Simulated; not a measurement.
The numbers below are computed, except where a source is named.
Task: Neutral plutonium, 94 electrons, occupied as [Xe] 4f14 5d10 5f6 6p6 7s2 7p2 (not the ground configuration). Level of theory: Dirac Kohn-Sham, PBEsol, spin-unpolarised, spherical densities, finite nucleus; open shells fill j = l - 1/2 first; Fermi nuclear charge, rms radius 5.8948 fm (a radial shooting solver on a logarithmic mesh with Libxc functionals). Some entries of the table are withheld. Estimate them.

| orbital | occ. | eigenvalue (eV) | r(max) (bohr) | <r> (bohr) |
|---|---|---|---|---|
| 1s1/2 | 2 | -121842.5 | 0.007820 | 0.01323 |
| 2s1/2 | 2 | -22952.43 | 0.04701 | 0.05471 |
| 2p1/2 | 2 | -22178.07 | 0.03331 | 0.04414 |
| 2p3/2 | 4 | -17919.33 | 0.04251 | 0.05464 |
| 3s1/2 | 2 | (1) | 0.1328 | 0.1426 |
| 3p1/2 | 2 | -5481.784 | 0.1227 | 0.1337 |
| 3p3/2 | 4 | -4495.083 | 0.1409 | 0.1525 |
| 3d3/2 | 4 | -3919.937 | (2) | 0.1313 |
| 3d5/2 | 6 | -3722.009 | (3) | 0.1369 |
| 4s1/2 | 2 | -1513.150 | 0.2952 | 0.3093 |
| 4p1/2 | 2 | -1349.098 | 0.2907 | 0.3070 |
| 4p3/2 | 4 | -1088.970 | 0.3259 | 0.3441 |
| 4d3/2 | 4 | -826.0919 | 0.3132 | 0.3399 |
| 4d5/2 | 6 | -778.5496 | 0.3233 | 0.3508 |
| 4f5/2 | 6 | (4) | 0.2734 | 0.3380 |
| 4f7/2 | 8 | (5) | 0.2778 | 0.3433 |
| 5s1/2 | 2 | -345.9876 | 0.6098 | 0.6403 |
| 5p1/2 | 2 | -281.0018 | 0.6257 | (6) |
| 5p3/2 | 4 | -217.7457 | 0.6981 | (7) |
| 5d3/2 | 4 | -122.0946 | 0.7505 | (8) |
| 5d5/2 | 6 | -112.6775 | 0.7741 | (9) |
| 6s1/2 | 0 | -58.5603 | 1.288 | 1.396 |
| 6p1/2 | 2 | -39.1756 | 1.397 | 1.546 |
| 6p3/2 | 4 | -28.2775 | 1.584 | 1.768 |
| 5f5/2 | 6 | -12.3875 | 0.9739 | 1.272 |
| 5f7/2 | 0 | -11.2404 | 0.9927 | 1.305 |
| 7s1/2 | 2 | -6.8376 | 3.105 | 3.521 |
| 6d3/2 | 0 | -6.5614 | 2.076 | (10) |
| 6d5/2 | 0 | -5.7280 | 2.169 | (11) |
| 7p1/2 | 2 | -3.1891 | 3.759 | 4.381 |
| 7p3/2 | 0 | -2.1212 | 4.357 | 5.112 |

Result: 
(1) 3s1/2 eigenvalue (eV): -5840.776
(2) 3d3/2 r(max) (bohr): 0.1081
(3) 3d5/2 r(max) (bohr): 0.1130
(4) 4f5/2 eigenvalue (eV): -432.5434
(5) 4f7/2 eigenvalue (eV): -419.9229
(6) 5p1/2 <r> (bohr): 0.6641
(7) 5p3/2 <r> (bohr): 0.7437
(8) 5d3/2 <r> (bohr): 0.8274
(9) 5d5/2 <r> (bohr): 0.8553
(10) 6d3/2 <r> (bohr): 2.567
(11) 6d5/2 <r> (bohr): 2.701

Cost: the calculation behind this took 0.27 s (wall time) on one thread of Arm Neoverse N1. The host was shared, so the time is rough.
